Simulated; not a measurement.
Reactions of `F[SiH2]BC[SiH3]`.

Calculated with an electronic-structure code (gas phase, PBE0-D4/def2-TZVP geometries, no zero-point term in ΔE). CCSD(T)/CBS is the MP2 limit (def2-TZVPP, def2-QZVPP) plus CCSD(T) − MP2 in def2-TZVPP, frozen cores. This one scheme is used for every species, atoms too. Functionals use def2-TZVPP. Open shells (•) are unrestricted, without spin–orbit coupling. Spin–orbit coupling would lower the free atoms: a little for B, C, F, Si. Each species was taken in one conformer, which may not be the lowest. Close contacts that the SMILES don't draw, and that count in the energies: B···O 1.95 Å in `O=CB[SiH2]F`.

```
                                                     reaction  PBE0-D4 (kJ/mol)  ωB97X-V (kJ/mol)  ωB97M-V (kJ/mol)
            `F[SiH2]BC[SiH3]` + H₂S → `[SiH3]CBS` + `F[SiH3]`              -111              -112              -115
              `F[SiH2]BC[SiH3]` + H₂ → `BC[SiH3]` + `F[SiH3]`               -31               -39               -41
              `F[SiH2]BC[SiH3]` → B• + C• + F• + 8 H• + 2 Si•              4436              4485              4470
          `F[SiH2]BC[SiH3]` + `BC` → `BCB[SiH2]F` + `C[SiH3]`                 2                 1                 1
                `F[SiH2]BC[SiH3]` + BH₃ → `BCB[SiH2]F` + SiH₄               -15               -13               -13
      `F[SiH2]BC[SiH3]` + SiH₄ → `F[SiH2][SiH3]` + `BC[SiH3]`               -13               -11                -9
        `F[SiH2]BC[SiH3]` + `C=O` → `O=CB[SiH2]F` + `C[SiH3]`                16                17                17
`F[SiH2]BC[SiH3]` + `[SiH3]P` → `F[SiH2]P[SiH3]` + `BC[SiH3]`               -45               -44               -46
```

Task: Give the CCSD(T)/CBS values in the same order. (Estimate.)

Result: Computed: -114, -38, 4459, 1, -11, -11, 19, -47 kJ/mol.

Largest T1 diagnostic: 0.019, for `O=CB[SiH2]F`.

Wall-clock times of runs on species here (2 to 13 atoms): PBE0-D4/def2-TZVPP single point (16 runs), 0.05 to 6 s each; wB97M-V/def2-TZVPP single point (16 runs), 0.15 to 21 s each; CCSD(T)/def2-TZVPP single point (16 runs), 0.1 s to 9.7 min each; PBE0-D4/def2-TZVP vibrational analysis (15 runs), 0.15 s to 3.6 min each. They ran on 2 to 4 threads of various Arm Neoverse and Intel Xeon processors (where recorded). Some hosts were shared, so the times are rough. The program was a development build.
